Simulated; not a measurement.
Born–Oppenheimer molecular dynamics of CH2OSe (5 atoms, charge 0, multiplicity 1). It starts from a relaxed structure.

Method: RKS B3LYP-D4/def2-SVP.

| Property | Result |
| --- | --- |
| ensemble | NVE (velocity Verlet) |
| time step | 0.25 fs |
| steps asked | 100 |
| starting velocities drawn for | 500 K |
| seed | 377080 |

First frame:

```xyz
5
Properties=species:S:1:pos:R:3
O -0.426 -1.649 0.587
C -0.344 -0.547 0.136
Se 1.322 0.465 0.092
H -1.202 0.017 -0.304
H 0.700 1.639 -0.552
```

(1) What does the run give?

(2) What happens to the structure?

(3) How do temperature and energy run in time?

## Answers

(1) The run went to its last step.

```
steps done                                               : 100
time covered                                             : 25 fs
mean temperature over the second half                    : 261 K
spread of the potential energy over the second half      : 4.1 meV per atom
mean potential energy of the second half above the start : 18.6 meV per atom
```

The conserved energy stayed within 0.043 meV per atom of its start (net change 0.04 meV per atom), so the integration is sound. A run of 0.025 ps of so small a system gives no equilibrium averages.

(2) The same pairs are bonded in the first frame and the last. Pairs count as bonded within 1.25 times the sum of covalent radii (0.12 Å more for H–H). The details hang on the random start.

(3) 
```json
{"time (fs)": "0.0", "T (K)": "500", "potential energy less start (eV)": "0.000", "conserved less start (meV/atom)": "0.00"}
{"time (fs)": "1.2", "T (K)": "449", "potential energy less start (eV)": "0.020", "conserved less start (meV/atom)": "0.01"}
{"time (fs)": "2.5", "T (K)": "343", "potential energy less start (eV)": "0.061", "conserved less start (meV/atom)": "0.03"}
{"time (fs)": "3.8", "T (K)": "259", "potential energy less start (eV)": "0.094", "conserved less start (meV/atom)": "0.04"}
{"time (fs)": "5.0", "T (K)": "236", "potential energy less start (eV)": "0.102", "conserved less start (meV/atom)": "0.03"}
{"time (fs)": "6.2", "T (K)": "256", "potential energy less start (eV)": "0.095", "conserved less start (meV/atom)": "0.02"}
{"time (fs)": "7.5", "T (K)": "258", "potential energy less start (eV)": "0.094", "conserved less start (meV/atom)": "0.01"}
{"time (fs)": "8.8", "T (K)": "199", "potential energy less start (eV)": "0.117", "conserved less start (meV/atom)": "0.02"}
{"time (fs)": "10.0", "T (K)": "117", "potential energy less start (eV)": "0.149", "conserved less start (meV/atom)": "0.04"}
{"time (fs)": "11.2", "T (K)": "109", "potential energy less start (eV)": "0.152", "conserved less start (meV/atom)": "0.04"}
{"time (fs)": "12.5", "T (K)": "189", "potential energy less start (eV)": "0.121", "conserved less start (meV/atom)": "0.02"}
{"time (fs)": "13.8", "T (K)": "267", "potential energy less start (eV)": "0.090", "conserved less start (meV/atom)": "0.01"}
{"time (fs)": "15.0", "T (K)": "283", "potential energy less start (eV)": "0.084", "conserved less start (meV/atom)": "0.01"}
{"time (fs)": "16.2", "T (K)": "257", "potential energy less start (eV)": "0.094", "conserved less start (meV/atom)": "0.03"}
{"time (fs)": "17.5", "T (K)": "242", "potential energy less start (eV)": "0.100", "conserved less start (meV/atom)": "0.03"}
{"time (fs)": "18.8", "T (K)": "269", "potential energy less start (eV)": "0.090", "conserved less start (meV/atom)": "0.03"}
{"time (fs)": "20.0", "T (K)": "322", "potential energy less start (eV)": "0.069", "conserved less start (meV/atom)": "0.02"}
{"time (fs)": "21.2", "T (K)": "343", "potential energy less start (eV)": "0.061", "conserved less start (meV/atom)": "0.01"}
{"time (fs)": "22.5", "T (K)": "286", "potential energy less start (eV)": "0.083", "conserved less start (meV/atom)": "0.01"}
{"time (fs)": "23.8", "T (K)": "185", "potential energy less start (eV)": "0.122", "conserved less start (meV/atom)": "0.03"}
{"time (fs)": "25.0", "T (K)": "138", "potential energy less start (eV)": "0.141", "conserved less start (meV/atom)": "0.04"}
```

Run time: 110 s on 1 CPU thread of a shared host.
